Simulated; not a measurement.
The radon ion Rn73+, 13 electrons, occupied as [Ne] 3s2 3p1. Method: scalar-relativistic Kohn-Sham, LDA (Slater exchange, Perdew-Wang correlation), spin-polarised, spherical densities, finite nucleus; open shells are filled with parallel spins first (spin-orbit coupling, left out, can overturn this in heavy ions); Fermi nuclear charge, rms radius 5.6915 fm; computed with a radial shooting solver on a logarithmic mesh with Libxc functionals.

Local quantities along the radius. ELF = 1/(1 + alpha^2) is the electron localisation function; alpha = (tau - tau_W)/tau_unif compares the Pauli kinetic energy density with that of the uniform gas (summed over spins); -r V(r) is the screened charge that the Kohn-Sham potential of spin up presents (atomic units). tau is taken from the large components.

| r (bohr) | ELF | alpha | -r V(r) |
|---|---|---|---|
| 0.0009966 | 1.000 | 0.01773 | 85.68 |
| 0.001237 | 1.000 | 0.01923 | 85.59 |
| 0.001523 | 1.000 | 0.02120 | 85.50 |
| 0.00189 | 0.999 | 0.02400 | 85.37 |
| 0.002346 | 0.999 | 0.02795 | 85.22 |
| 0.002911 | 0.999 | 0.03365 | 85.03 |
| 0.003585 | 0.998 | 0.04179 | 84.80 |
| 0.004449 | 0.997 | 0.05485 | 84.53 |
| 0.005521 | 0.994 | 0.07618 | 84.19 |
| 0.006853 | 0.987 | 0.1131 | 83.80 |
| 0.008505 | 0.968 | 0.1807 | 83.34 |
| 0.01047 | 0.915 | 0.3045 | 82.83 |
| 0.013 | 0.767 | 0.5509 | 82.22 |
| 0.01613 | 0.513 | 0.9734 | 81.53 |
| 0.02002 | 0.330 | 1.424 | 80.76 |
| 0.02465 | 0.326 | 1.437 | 79.96 |
| 0.03059 | 0.499 | 1.003 | 79.08 |
| 0.03796 | 0.723 | 0.6190 | 78.15 |
| 0.04712 | 0.836 | 0.4422 | 77.24 |
| 0.05801 | 0.842 | 0.4330 | 76.41 |
| 0.072 | 0.681 | 0.6840 | 75.65 |
| 0.08936 | 0.275 | 1.623 | 75.00 |
| 0.1109 | 0.172 | 2.195 | 74.52 |
| 0.1365 | 0.489 | 1.022 | 74.19 |
| 0.1695 | 0.841 | 0.4351 | 73.92 |
| 0.2103 | 0.861 | 0.4016 | 73.68 |
| 0.261 | 0.617 | 0.7883 | 73.45 |
| 0.3214 | 0.126 | 2.631 | 73.26 |
| 0.3989 | 0.004 | 16.43 | 73.12 |
| 0.495 | 0.000 | 203.2 | 73.04 |

On this mesh the ELF has minima near r = 0.022, 0.11 bohr, which separate the shells, and maxima near 0.052 (0.85), 0.19 (0.88).

Run time: the calculation behind this needed 0.15 s (wall time) on one thread of Arm Neoverse N1. The host was shared with other jobs, which can slow a run.
